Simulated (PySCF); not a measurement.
PySCF 2.14 output of an unrestricted r2SCAN0 calculation on a single atom or ion in aug-cc-pVTZ-DK3 (9s8p6d3f, 84 functions), with the spin-free X2C one-electron Hamiltonian (Gaussian nucleus):

```
SCF conv_tol = 1e-09
number electrons alpha = 43  beta = 40
    M. Bursch, H. Neugebauer, S. Ehlert, and S. Grimme.,  J. Chem. Phys. 156, 134105 (2022)
cycle= 1 E= -22869.2834739949  delta_E= -0.00742  |g|= 0.0133  |ddm|= 0.548
cycle= 2 E= -22869.2836011817  delta_E= -0.000127  |g|= 0.0035  |ddm|= 0.0506
cycle= 3 E= -22869.2836090614  delta_E= -7.88e-06  |g|= 0.00173  |ddm|= 0.0152
cycle= 4 E= -22869.2836099826  delta_E= -9.21e-07  |g|= 0.000172  |ddm|= 0.00375
cycle= 5 E= -22869.2836100171  delta_E= -3.45e-08  |g|= 1.09e-05  |ddm|= 0.000964
cycle= 6 E= -22869.2836100172  delta_E= -9.09e-11  |g|= 1.1e-06  |ddm|= 4.43e-05
converged SCF energy = -22869.2836100172  <S^2> = 3.7572486  2S+1 = 4.0036227
```

The run itself started from symmetry-adapted Hartree-Fock orbitals and held the occupation by maximum overlap, on a logarithmic radial grid, so the iterations belong to that start.

Problem. Which element, charge and spin multiplicity is this?

Solution. At²⁺ (astatine, charge +2), multiplicity 4; the state was [Xe] 4f14 5d10 6s1 6p4, high-spin 4P determinant (an excited configuration).

Spin-orbit coupling is strong in this species (close to jj coupling), so the high-spin LS determinant is a model state, not a physical level.
